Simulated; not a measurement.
Reaction (substitution at a C–N bond): `C=N[CH]([AlH2])[SiH3]` + NH₃ → `N[CH]([AlH2])[SiH3]` + `C=N`

Calculated with an electronic-structure code (gas phase, PBE0-D4/def2-TZVP geometries, no zero-point term in ΔE). CCSD(T)/CBS is the MP2 limit (def2-TZVPP, def2-QZVPP) plus CCSD(T) − MP2 in def2-TZVPP, frozen cores. This one scheme is used for every species. Functionals use def2-TZVPP. Each species was taken in one conformer, which may not be the lowest.

`C=N[CH]([AlH2])[SiH3]`:

```xyz
13

C     1.053    0.937   -1.847
N     0.990    0.277   -0.773
C    -0.242    0.189   -0.052
Al   -0.029    0.963    1.753
Si   -0.645   -1.630    0.231
H     2.001    0.995   -2.379
H     0.190    1.462   -2.278
H    -1.106    0.661   -0.561
H    -1.317    1.012    2.679
H     1.377    1.498    2.239
H     0.287   -2.205    1.244
H    -2.030   -1.740    0.765
H    -0.529   -2.420   -1.022
```

NH₃:

Cartesian coordinates in Å:
```
N -0.227 0.034 0.164
H -0.444 -0.488 -0.677
H 0.161 0.922 -0.130
H 0.510 -0.468 0.643
```

`N[CH]([AlH2])[SiH3]`:

Cartesian coordinates in Å:
```
N -0.497 -0.993 1.189
C 0.200 0.086 0.488
Al 1.593 -0.594 -0.716
Si -1.050 0.981 -0.590
H -1.151 -0.644 1.878
H 0.130 -1.637 1.651
H 0.669 0.850 1.138
H 2.314 0.404 -1.717
H 1.996 -2.129 -0.640
H -1.420 0.146 -1.770
H -2.297 1.262 0.176
H -0.487 2.267 -1.087
```

`C=N`:

Cartesian coordinates in Å:
```
C 0.076 -0.350 0.154
N -0.188 0.415 -0.813
H 0.191 -0.028 1.196
H 0.203 -1.418 -0.039
H -0.281 1.381 -0.498
```

CCSD(T)/CBS gives +9.9 kcal/mol.

Another level gave +10.0 kcal/mol. Which?
A. SCS-MP2/def2-TZVPP
B. CCSD/def2-TZVPP
C. r2SCAN-D4/def2-TZVPP
D. HF/def2-TZVPP

A. SCS-MP2/def2-TZVPP 10.0, r2SCAN-D4 11.2, CCSD/def2-TZVPP 9.0, HF/def2-TZVPP 7.3 kcal/mol.

Largest T1 diagnostic among the species: 0.012.

The D4 term adds +0.9 kcal/mol with B3LYP and +0.5 kcal/mol with PBE0; it sums over pairs of atoms, weighted by their polarisabilities, and B3LYP, whose exchange is more repulsive, gets the larger term. In def2-TZVPP, CCSD(T) changes the Hartree–Fock value by +2.4 kcal/mol (the triples alone add +0.6 kcal/mol) and MP2 changes it by +3.9 kcal/mol.

CCSD(T)/CBS has its own doubt, a few kJ/mol and more with outer-core shells, so smaller differences from it don't rank the levels.

B3LYP here is the variant with VWN-RPA as its local correlation; programs differ in this.

Wall-clock times of runs on species here (4 to 13 atoms): PBE0-D4/def2-TZVPP single point (4 runs), 0.46 to 3.4 s each on 2 to 4 threads; r2SCAN-D4/def2-TZVPP single point (4 runs), 1.4 to 6 s each on 2 to 4 threads; PBE0-D4/def2-TZVP vibrational analysis (3 runs), 7.5 s to 3.1 min each on 2 to 4 threads; PBE0-D4/def2-TZVP relaxation (4 runs), 2.4 to 56 s each on 2 to 4 threads; MP2/def2-QZVPP single point (2 runs), 28 to 33 s each on 4 threads; CCSD(T)/def2-TZVPP single point (4 runs), 1.6 s to 3 min each on 2 to 4 threads. They ran on various AMD EPYC and Arm Neoverse processors (where recorded). Some hosts were shared, so the times are rough. The program was a development build.
